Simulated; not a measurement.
Task: These are the eigenvalues of the occupied orbitals of an atom or ion with whole-number occupations (hartree). Calculated with a radial shooting solver on a logarithmic mesh with Libxc functionals: non-relativistic Kohn-Sham, SCAN, spin-polarised, spherical densities, point nucleus; meta-GGA in the generalised Kohn-Sham scheme.

| orbital | eigenvalue |
|---|---|
| 1s up | -4036.114 |
| 1s down | -4034.126 |
| 2s up | -950.6419 |
| 2s down | -947.8675 |
| 2p up | -936.9616 |
| 2p down | -933.2443 |

Which element is it, and in what charge state? The configuration may be excited. Open shells, if any, are filled with parallel spins first.

Result: Z = 92, uranium, charge +84: U84+ in [He] 2s2 2p4. The list shows which subshells hold electrons but not how many an open one holds; the 1s level, -4036.1 hartree, gives Z - s = 89.8 by -(Z - s)^2/2, which with screening narrows Z to a few neighbours, and the depths of the outer levels then fix element, charge and occupations together.

The calculation behind this took 2.2 s of wall time on one thread (processor not recorded).
